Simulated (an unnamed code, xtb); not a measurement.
One start relaxed at several levels (xtb for GFN2-xTB, else the unnamed code in def2-TZVP; the unnamed code runs restricted): GeF3(CH3), start shape: square pyramidal with the centre at the apex.

```xyz
8

Ge     0.2660    -0.1021     1.0316
C     -0.0707     0.6337    -0.6733
H      0.1292     1.7050    -0.6532
H      0.5768     0.1576    -1.4095
H     -1.1130     0.4642    -0.9434
F     -1.4233    -0.3079     0.9395
F      0.1249    -1.7103     1.5780
F      1.5102    -0.8401     0.1304
```
Charge 0, spin multiplicity 1.

The start has about Cs symmetry, which a relaxation tends to keep; saddle points are then followed down their imaginary modes, and whether a run stops on one can hang on numerical noise. Bonds are judged by distance (1.2 times the sum of covalent radii, 1.32 for bridging hydrogen, 1.5 where pieces are held stiffly; atoms across a flat four-ring of two O, N, S or halogen bridges, and doubly bridged s-block atoms, are not joined).

| level | first stationary point | lowering from it (kcal/mol) | final structure | point group | C–Ge bonds (Å) | F–Ge bonds (Å) | C–H bonds (Å) | lowest mode (cm⁻¹) | rough cost (core-s, shared machine) |
|---|---|---|---|---|---|---|---|---|---|
| GFN2-xTB | first-order saddle, 46i cm⁻¹ | 0.1 | same bonds, four-coordinate with largest angles of 116° and 116° | C3 | 1.966 | 1.721 | 1.086 | 44 | - |
| PBE | first-order saddle, 81i cm⁻¹ | 0.4 | same bonds, tetrahedral | C3v | 1.930 | 1.739 | 1.096 | 85 | 500 |
| PBE0 | ___ | ___ | same bonds, tetrahedral | C3v | ___ | ___ | ___ | 84 | 900 |

Problem. Estimate the withheld PBE0 entries.

Solution. 
- PBE0, first stationary point: first-order saddle, 87i cm⁻¹
- PBE0, C–Ge bonds (Å): 1.911
- PBE0, F–Ge bonds (Å): 1.714
- PBE0, C–H bonds (Å): 1.089
- PBE0, lowering from it (kcal/mol): 0.4
